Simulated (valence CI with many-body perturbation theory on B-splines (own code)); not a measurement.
Energy levels of Pa78+

Calculated by relativistic CI+MBPT: three valence electrons over a frozen Dirac-Fock core [Ne], a basis of 11 s, 11 p, 10 d, 8 f, 5 g, 2 h functions for each j, with the one-electron correlation potential Σ1 (screened to all orders), the two-electron term Σ2, the three-electron term Σ3, Breit, model QED; selected single and double excitations, second order for the rest, scaled by the run's own slope (own B-spline code, finite nucleus).

No measured spectrum was set against this ion. As an estimate, large intervals hold to a few tenths of a per cent, small ones and those within an open d or f shell to about a per cent.

Levels 91 to 135 of 156, with energies above the lowest level, (3s^2 3p1/2) J=1/2. "Leading %" is the weight of the configuration and term that name the level; weights of strongly mixed levels are sums over their largest components and can fall short. In the jj column 3d3/2^4 stands for four electrons in 3d with j = 3/2.

```csv
No.,Configuration,Term,J,E (Ry),Leading %,g,Leading jj,Second component
91,3p2 3d,2F,5/2,276.58,28,1.138,3p3/2^2 3d3/2 (99 %),28 % 3p2 3d 4D
92,3p2 3d,4P,1/2,276.70,50,1.743,3p3/2^2 3d3/2 (99 %),24 % 3p2 3d 2P
93,3p2 3d,2F,7/2,276.74,42,1.084,3p3/2^2 3d3/2 (100 %),29 % 3p2 3d 2G
94,3p2 3d,2D,3/2,278.72,70,0.829,3p3/2^2 3d3/2 (99 %),13 % 3p2 3d 4D
95,3p2 3d,2F,7/2,290.29,51,1.231,3p3/2^2 3d5/2 (100 %),39 % 3p2 3d 4D
96,3p2 3d,4F,9/2,290.31,65,1.235,3p3/2^2 3d5/2 (100 %),35 % 3p2 3d 2G
97,3p2 3d,2P,1/2,291.56,62,1.102,3p3/2^2 3d5/2 (99 %),24 % 3p2 3d 2S
98,3p2 3d,2D,5/2,293.28,74,1.191,3p3/2^2 3d5/2 (100 %),18 % 3p2 3d 4D
99,3p2 3d,2P,3/2,294.14,46,1.193,3p3/2^2 3d5/2 (99 %),25 % 3p2 3d 2D
100,3p2 3d,2D,5/2,294.48,52,1.185,3p3/2^2 3d5/2 (99 %),22 % 3p2 3d 4P
101,3p 3d2,4F°,3/2,295.83,30,0.885,3p3/2 3d3/2^2 (100 %),27 % 3p 3d2 4D°
102,3p 3d2,4F°,5/2,296.52,33,0.968,3p3/2 3d3/2^2 (99 %),20 % 3p 3d2 2F°
103,3p 3d2,2G°,7/2,296.57,35,1.018,3p3/2 3d3/2^2 (99 %),27 % 3p 3d2 2F°
104,3p 3d2,4D°,1/2,296.62,71,0.228,3p3/2 3d3/2^2 (100 %),25 % 3p 3d2 2P°
105,3p 3d2,2P°,3/2,299.18,37,1.328,3p3/2 3d3/2^2 (98 %),19 % 3p 3d2 4P°
106,3p 3d2,4G°,9/2,309.81,59,1.157,3p3/2 3d3/2 3d5/2 (100 %),21 % 3p 3d2 2G°
107,3p 3d2,4F°,7/2,310.36,32,1.191,3p3/2 3d3/2 3d5/2 (100 %),23 % 3p 3d2 4D°
108,3p 3d2,2H°,11/2,311.43,71,1.123,3p3/2 3d3/2 3d5/2 (99 %),29 % 3p 3d2 4G°
109,3p 3d2,4P°,5/2,311.57,49,1.396,3p3/2 3d3/2 3d5/2 (100 %),33 % 3p 3d2 4D°
110,3p 3d2,4D°,3/2,311.65,45,1.084,3p3/2 3d3/2 3d5/2 (99 %),36 % 3p 3d2 2D°
111,3p 3d2,2S°,1/2,311.66,42,1.611,3p3/2 3d3/2 3d5/2 (100 %),26 % 3p 3d2 4P°
112,3p 3d2,4D°,5/2,311.68,45,1.076,3p3/2 3d3/2 3d5/2 (100 %),41 % 3p 3d2 2F°
113,3p 3d2,2G°,7/2,312.17,40,1.088,3p3/2 3d3/2 3d5/2 (100 %),22 % 3p 3d2 4D°
114,3p 3d2,2G°,7/2,313.31,39,1.107,3p3/2 3d3/2 3d5/2 (98 %),23 % 3p 3d2 4F°
115,3p 3d2,2D°,5/2,313.45,50,1.167,3p3/2 3d3/2 3d5/2 (98 %),18 % 3p 3d2 4D°
116,3p 3d2,2G°,9/2,313.82,71,1.066,3p3/2 3d3/2 3d5/2 (100 %),18 % 3p 3d2 2H°
117,3p 3d2,2P°,3/2,313.83,36,1.278,3p3/2 3d3/2 3d5/2 (99 %),26 % 3p 3d2 4S°
118,3p 3d2,2D°,3/2,314.73,55,1.069,3p3/2 3d3/2 3d5/2 (99 %),16 % 3p 3d2 4P°
119,3p 3d2,2F°,5/2,315.22,71,0.937,3p3/2 3d3/2 3d5/2 (100 %),18 % 3p 3d2 2D°
120,3p 3d2,2P°,1/2,315.65,75,0.671,3p3/2 3d3/2 3d5/2 (99 %),12 % 3p 3d2 4D°
121,3d3,2D,3/2,317.53,43,0.745,3d3/2^3 (100 %),39 % 3d3 4F
122,3p 3d2,4G°,11/2,325.30,71,1.199,3p3/2 3d5/2^2 (99 %),29 % 3p 3d2 2H°
123,3p 3d2,2D°,5/2,326.46,50,1.205,3p3/2 3d5/2^2 (99 %),21 % 3p 3d2 4P°
124,3p 3d2,2F°,7/2,326.64,50,1.219,3p3/2 3d5/2^2 (99 %),41 % 3p 3d2 4D°
125,3p 3d2,4F°,9/2,326.94,54,1.200,3p3/2 3d5/2^2 (100 %),41 % 3p 3d2 2G°
126,3p 3d2,2P°,1/2,328.42,66,0.964,3p3/2 3d5/2^2 (99 %),21 % 3p 3d2 2S°
127,3p 3d2,2F°,7/2,329.80,52,1.165,3p3/2 3d5/2^2 (99 %),20 % 3p 3d2 4D°
128,3p 3d2,2D°,5/2,330.14,60,1.147,3p3/2 3d5/2^2 (100 %),15 % 3p 3d2 2F°
129,3p 3d2,2P°,3/2,330.15,67,1.270,3p3/2 3d5/2^2 (100 %),10 % 3p 3d2 2D°
130,3p 3d2,2P°,3/2,331.47,50,1.246,3p3/2 3d5/2^2 (98 %),29 % 3p 3d2 2D°
131,3d3,4F,5/2,332.12,78,1.049,3d3/2^2 3d5/2 (100 %),19 % 3d3 2D
132,3d3,4P,3/2,332.77,38,1.139,3d3/2^2 3d5/2 (100 %),35 % 3d3 4F
133,3d3,2H,9/2,332.90,50,1.010,3d3/2^2 3d5/2 (100 %),40 % 3d3 2G
134,3d3,2G,7/2,333.09,51,1.017,3d3/2^2 3d5/2 (99 %),25 % 3d3 4F
135,3d3,4P,1/2,333.36,55,1.758,3d3/2^2 3d5/2 (100 %),44 % 3d3 2P
```

Where two levels of one J and parity lie close, their mixing, g and order are uncertain.

Time and hardware: the run behind this needed 64 s on one thread of Arm Neoverse V1. The host was shared with other jobs.
